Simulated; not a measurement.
The numbers below are computed, except where a source is named.
Species: the berkelium ion Bk4+. Configuration: [Hg] 5f7 6p5.5 7p0.5 (fractional occupations, a model configuration). Code: a radial shooting solver on a logarithmic mesh with Libxc functionals. Model: scalar-relativistic Kohn-Sham, r2SCAN, spin-polarised, spherical densities, finite nucleus; open shells are filled with parallel spins first (spin-orbit coupling, left out, can overturn this in heavy ions); meta-GGA in the generalised Kohn-Sham scheme; Fermi nuclear charge, rms radius 5.82 fm (estimated from 0.836 A^(1/3) + 0.57 fm). Some entries of the table are withheld. Estimate them.

| orbital | occ. | eigenvalue (hartree) | <r^2> (bohr^2) |
|---|---|---|---|
| 1s up | 1 | -4860.143 | 0.0002247 |
| 1s down | 1 | -4860.142 | 0.0002247 |
| 2s up | 1 | -930.5414 | 0.003331 |
| 2s down | 1 | -930.5412 | 0.003331 |
| 2p up | 3 | -758.4267 | 0.003069 |
| 2p down | 3 | -758.4255 | 0.003069 |
| 3s up | 1 | -240.8791 | 0.02133 |
| 3s down | 1 | -240.8277 | 0.02133 |
| 3p up | 3 | -193.5453 | 0.02339 |
| 3p down | 3 | -193.4910 | 0.02339 |
| 3d up | 5 | -155.6101 | 0.01960 |
| 3d down | 5 | -155.5684 | 0.01959 |
| 4s up | 1 | -64.90992 | 0.09727 |
| 4s down | 1 | -64.88537 | 0.09733 |
| 4p up | 3 | -49.42834 | 0.1150 |
| 4p down | 3 | -49.41271 | 0.1151 |
| 4d up | 5 | -34.91673 | 0.1249 |
| 4d down | 5 | -34.89678 | 0.1249 |
| 4f up | 7 | -19.99851 | 0.1204 |
| 4f down | 7 | -19.95552 | 0.1202 |
| 5s up | 1 | -16.22340 | 0.4074 |
| 5s down | 1 | -16.07888 | 0.4039 |
| 5p up | 3 | -11.35646 | 0.5200 |
| 5p down | 3 | -11.15876 | 0.5151 |
| 5d up | 5 | -6.46314 | 0.7021 |
| 5d down | 5 | -6.22479 | 0.6973 |
| 6s up | 1 | -3.80754 | 1.847 |
| 6s down | 1 | -3.60684 | 1.918 |
| 6p up | 3 | -2.54279 | 2.676 |
| 6p down | 2.5 | -2.40022 | 2.797 |
| 5f up | 7 | -1.94724 | (1) |
| 5f down | 0 | -1.70636 | (2) |
| 6d up | 0 | -1.35704 | 5.032 |
| 7s up | 0 | -1.25575 | 8.878 |
| 6d down | 0 | -1.25003 | 5.125 |
| 7s down | 0 | -1.14140 | 9.026 |
| 7p up | 0.5 | (3) | 13.03 |

Answer. 
(1) 5f up <r^2> (bohr^2): 1.410
(2) 5f down <r^2> (bohr^2): 1.487
(3) 7p up eigenvalue (hartree): -0.95638

Time and hardware: the calculation behind this took 0.42 s on one thread (processor not recorded).
